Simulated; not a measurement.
A set of 12 reactions (substitution), with CCSD(T)/CBS values in kJ/mol:

```json
{"reaction": "`[CH3][Al]([SiH3])[Cl]` + `COB(O)F` → `COB(F)OC` + `[SiH3][AlH][Cl]`", "ΔE": "104.5"}
{"reaction": "`CC(C)(C)N` + `C[O][SnH]([OH])[Cl]` → `C[O][SnH]([Cl])[O]C` + `CC(C)N`", "ΔE": "69.6"}
{"reaction": "`Cl[CH2][GeH3]` + `N[SiH3]` → `[SiH3]N[CH2][GeH3]` + HCl", "ΔE": "15.8"}
{"reaction": "`C#[C][Ga]([F])[Cl]` + `[NH2][SnH3]` → `C#C[NH][SnH3]` + `[F][GaH][Cl]`", "ΔE": "75.8"}
{"reaction": "`C=CC(C)=O` + HCl → `C=CC(=O)Cl` + CH₄", "ΔE": "-3.2"}
{"reaction": "`CCC(C)F` + `[SiH3]SCS` → `CSCS[SiH3]` + `CC(C)F`", "ΔE": "-3.4"}
{"reaction": "`C#CCCCC` + `C=CC(=O)O` → `C#CCOC(=O)C=C` + `CCC`", "ΔE": "53.3"}
{"reaction": "`O=C/C(F)=C/F` + `NC(F)[SiH3]` → `O=CNC(F)[SiH3]` + `F/C=C/F`", "ΔE": "-30.7"}
{"reaction": "`CC(C)CCCl` + `[OH][Ge][OH]` → `CC(C)[O][Ge][OH]` + `CCCl`", "ΔE": "29.6"}
{"reaction": "`C[SiH](Cl)OC=S` + `[OH][AlH2]` → `[AlH2][O]C=S` + `C[SiH](O)Cl`", "ΔE": "-5.8"}
{"reaction": "`C#CC(O)S` + `CC(O)F` → `C#COC(C)F` + `OCS`", "ΔE": "88.9"}
{"reaction": "`CCB(CC)CC` + `[NH2][AlH2]` → `CC[NH][AlH2]` + `CCBCC`", "ΔE": "72.7"}
```

Program: an electronic-structure code. Geometries: PBE0-D4/def2-TZVP. ΔE: electronic, gas phase. CBS: MP2 limit from def2 TZ/QZ plus the TZ coupled-cluster correction, frozen cores. This one scheme is used for every species. Double bonds are as drawn, so ΔE can hold a change between cis and trans. DFT in def2-TZVPP. def2 core potentials past Kr. For Ga, Ge, Sn outer-core shells are correlated without core-valence functions, which leaves a few kJ/mol of doubt a bond. Scalar relativity is left out up to krypton. Each species was taken in one conformer, which may not be the lowest.

Question: Give the mean, mean absolute and largest difference (level minus CCSD(T)/CBS, kJ/mol) for: PBE-D4, r2SCAN-D4, PBE0-D4, ωB97X-V, B2PLYP, PBE, r2SCAN, HF/def2-TZVPP, SCS-MP2/def2-TZVPP, MP2/def2-QZVPP, SCS-MP2/def2-QZVPP, HF/CBS(def2), MP2/CBS(def2), CCSD/CBS(def2). (An estimate is asked.)

Answer: The calculation gave: 
| level | mean | mean absolute | largest |
| --- | --- | --- | --- |
| PBE-D4 | -7.1 | 7.3 | -27.4 |
| r2SCAN-D4 | -5.3 | 5.8 | -19.0 |
| PBE0-D4 | -5.1 | 5.1 | -23.8 |
| ωB97X-V | -5.1 | 5.2 | -15.9 |
| B2PLYP | -4.9 | 5.4 | -10.6 |
| PBE | -7.8 | 8.3 | -26.5 |
| r2SCAN | -5.5 | 6.3 | -18.8 |
| HF/def2-TZVPP | -7.6 | 11.2 | -19.5 |
| SCS-MP2/def2-TZVPP | -0.9 | 1.9 | -4.2 |
| MP2/def2-QZVPP | 2.1 | 3.6 | 6.7 |
| SCS-MP2/def2-QZVPP | -0.3 | 1.2 | -3.0 |
| HF/CBS(def2) | -7.8 | 11.7 | -19.9 |
| MP2/CBS(def2) | 2.5 | 4.3 | 8.1 |
| CCSD/CBS(def2) | -0.1 | 1.6 | 5.5 |

The largest T1 diagnostic in the set is 0.018, for `[AlH2][O]C=S` (customary mark 0.02).

CCSD(T)/CBS is a level of theory with its own doubt, and the functionals carry their triple-zeta basis error, so these figures describe this set and don't rank the functionals.

Wall times of runs on species here (2 to 22 atoms): PBE0-D4/def2-TZVPP single point (47 runs), 0.2 to 16 s each on 2 to 4 threads, plus one NVIDIA H100 GPU for 6 of the runs; r2SCAN-D4/def2-TZVPP single point (47 runs), 0.6 to 21 s each on 2 to 4 threads, plus one NVIDIA H100 GPU for 6 of the runs; wB97X-V/def2-TZVPP single point (47 runs), 0.6 to 19 s each on 2 to 4 threads, plus one NVIDIA H100 GPU for 6 of the runs; PBE0-D4/def2-TZVP relaxation (47 runs), 0.65 s to 7 min each on 2 to 4 threads, plus one NVIDIA H100 GPU for 7 of the runs; CCSD(T)/def2-QZVPP single point (5 runs), 0.95 to 77 s each on 2 to 4 threads; PBE0-D4/def2-TZVP vibrational analysis (37 runs), 1.5 s to 6.5 min each on 2 to 4 threads, plus one NVIDIA H100 GPU for one of the runs. They ran on various AMD EPYC, Arm Neoverse and Intel Xeon processors (where recorded). Some hosts and some GPUs were shared with other jobs. The program was a development build.
